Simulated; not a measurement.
Values are calculated unless marked as measured or tabulated.
All-electron atom: the samarium ion Sm+ in [Xe] 4f6 6s1.

Code: a radial shooting solver on a logarithmic mesh with Libxc functionals. Model: Dirac Kohn-Sham, BLYP, spin-unpolarised, spherical densities, point nucleus; open shells are shared between the two j in proportion to 2j + 1.

Energy parts (eV):
| part | energy |
|---|---|
| total | -283953.23 |
| kinetic | 307941.33 |
| electron-nucleus | -695415.86 |
| Hartree | 109971.32 |
| exchange-correlation | -6450.02 |

Orbitals (lengths in bohr, moments of r in powers of bohr; r(90%) holds 90 % of the orbital's charge):
\begin{tabular}{lrrrrr}
orbital & occ. & eigenvalue (eV) & r(90%) & <1/r> & small-component weight \\ \hline
1s1/2 & 2 & -46645.66 & 0.0411 & 68.84 & 5.31e-02 \\
2s1/2 & 2 & -7623.680 & 0.150 & 16.36 & 1.17e-02 \\
2p1/2 & 2 & -7226.487 & 0.133 & 16.34 & 1.17e-02 \\
2p3/2 & 4 & -6623.380 & 0.142 & 14.56 & 1.09e-02 \\
3s1/2 & 2 & -1674.653 & 0.374 & 5.945 & 3.66e-03 \\
3p1/2 & 2 & -1503.788 & 0.367 & 5.859 & 3.60e-03 \\
3p3/2 & 4 & -1381.687 & 0.385 & 5.412 & 3.38e-03 \\
3d3/2 & 4 & -1085.394 & 0.357 & 5.286 & 3.26e-03 \\
3d5/2 & 6 & -1058.872 & 0.362 & 5.174 & 3.19e-03 \\
4s1/2 & 2 & -337.3204 & 0.832 & 2.477 & 1.15e-03 \\
4p1/2 & 2 & -271.8401 & 0.864 & 2.371 & 1.08e-03 \\
4p3/2 & 4 & -245.0031 & 0.906 & 2.220 & 1.00e-03 \\
4d3/2 & 4 & -137.2942 & 1.00 & 2.000 & 8.40e-04 \\
4d5/2 & 6 & -132.5021 & 1.02 & 1.962 & 8.18e-04 \\
4f5/2 & 2.57143 & -8.6814 & 1.76 & 1.368 & 4.38e-04 \\
4f7/2 & 3.42857 & -8.1395 & 1.80 & 1.349 & 4.28e-04 \\
5s1/2 & 2 & -49.1626 & 2.03 & 0.9442 & 2.41e-04 \\
5p1/2 & 2 & -31.6422 & 2.34 & 0.8267 & 1.88e-04 \\
5p3/2 & 4 & -28.0964 & 2.49 & 0.7723 & 1.68e-04 \\
6s1/2 & 1 & -8.4506 & 5.65 & 0.3236 & 3.27e-05 \\
\end{tabular}

The highest occupied level is 4f7/2 at -8.140 eV. The density falls to 0.001 e/bohr^3 at r = 4.53 bohr. For comparison, the ionisation energy in NIST's Atomic Spectra Database is 11.08 eV (semi-empirical). In exact Kohn-Sham theory the highest level is minus the ionisation energy, but local and semilocal functionals leave it too shallow, through self-interaction and a potential that decays too fast; potentials with the right tail come closer.

Beside tabulated values, note that spin-unpolarised runs miss the spin-polarisation part of the exchange energy of open shells.

Timing: the calculation behind this needed 0.15 s of wall time on one thread (processor not recorded).
